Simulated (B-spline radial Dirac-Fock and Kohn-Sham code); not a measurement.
Fm⁷⁺: photoemission with 5390 eV photons

System: the Fm⁷⁺ ion, configuration [Rn] 5f7.

Input of the calculation (task.json; shells as n, l, electrons):

```json
{"items": [{
  "Z": 100,
  "q": 7,
  "cfg": [[1, 0, 2], [2, 0, 2], [2, 1, 6], [3, 0, 2], [3, 1, 6], [3, 2, 10], [4, 0, 2], [4, 1, 6], [4, 2, 10], [4, 3, 14], [5, 0, 2], [5, 1, 6], [5, 2, 10], [5, 3, 7], [6, 0, 2], [6, 1, 6]],
  "A": 257,
  "rrms": 5.8852,
  "do": ["binding", "quiet", "photo"],
  "hv": [52.4, 60, 80, 300, 436.0, 800, 1000, 3130.0, 4280.0, 5390.0, 6000, 9251.7, 22000.0, 58200.0, 63100.0, 150000]
}]}
```

Launch: `python xray_run.py task.json out`

These are calculated numbers from a radial atomic solver; the model is Dirac-Hartree-Slater photoionisation with all multipoles and Dirac-Fock thresholds. The asymmetry parameter β is from the dipole term alone. Kinetic energies are from the vacuum level. Open shells are spread statistically over j, without multiplet splitting.

```tsv
subshell	electrons	binding (eV)	kinetic (eV)	σ (kb)	β
3d3/2	4	4880.3	509.7	98.8	0.56
3d5/2	6	4620.1	769.9	133	0.88
4s	2	2084.0	3306.0	5.12	1.61
4p1/2	2	1884.5	3505.5	6.51	1.62
4p3/2	4	1509.3	3880.7	16.9	1.57
4d3/2	4	1196.3	4193.7	18.1	1.36
4d5/2	6	1129.7	4260.3	24.1	1.37
4f5/2	6	716.0	4674.0	8.71	1.05
4f7/2	8	698.1	4691.9	10.6	1.02
5s	2	579.8	4810.2	1.60	1.65
5p1/2	2	495.3	4894.7	1.90	1.71
5p3/2	4	398.5	4991.5	4.48	1.65
5d3/2	4	271.4	5118.6	3.91	1.43
5d5/2	6	256.5	5133.5	5.17	1.41
5f5/2	3	117.6	5272.4	0.663	1.06
5f7/2	4	115.1	5274.9	0.801	1.02
6s	2	169.6	5220.4	0.394	1.66
6p1/2	2	138.6	5251.4	0.424	1.72
6p3/2	4	117.4	5272.6	0.958	1.67
```

Branching ratios of the spin-orbit partners (statistical value in brackets): 3d 1.34 (1.50), 4p 2.59 (2.00), 4d 1.34 (1.50), 4f 1.22 (1.33), 5p 2.36 (2.00), 5d 1.32 (1.50), 5f 1.21 (1.33), 6p 2.26 (2.00).
